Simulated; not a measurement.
Several starts with the same atoms were relaxed. BH2, drawn as [BH2]. Multiplicity 2 throughout.

Atoms are numbered as in this geometry, which each start damages in one way:

```xyz
3

B      0.0048     0.3349     0.0261
H     -1.0466    -0.1537     0.0023
H      1.0418    -0.1813    -0.0284
```
Charge 0, spin multiplicity 2.

The numbers are results of PBE-D3(BJ)/def2-TZVP, unrestricted as run, not measurements.

```
                            start  first stationary point  final structure  point group  ΔE (kcal/mol)
-  ------------------------------  ----------------------  ---------------  -----------  -------------
A  all coordinates scaled by 1.25                 minimum       same bonds          C2v            0.0
B   bond B1-H3 stretched by 0.5 A                 minimum       same bonds          C2v            0.0
C  all coordinates scaled by 0.88                 minimum       same bonds          C2v            0.0
D   bond B1-H2 stretched by 0.5 A                 minimum       same bonds          C2v            0.0
```

ΔE is the electronic energy of the final structure above the lowest one found. Bonds are judged by distance (1.2 times the sum of covalent radii, 1.32 for bridging hydrogen, 1.5 where pieces are held stiffly; atoms across a flat four-ring of two O, N, S or halogen bridges, and doubly bridged s-block atoms, are not joined). These are local relaxations, not a global search.
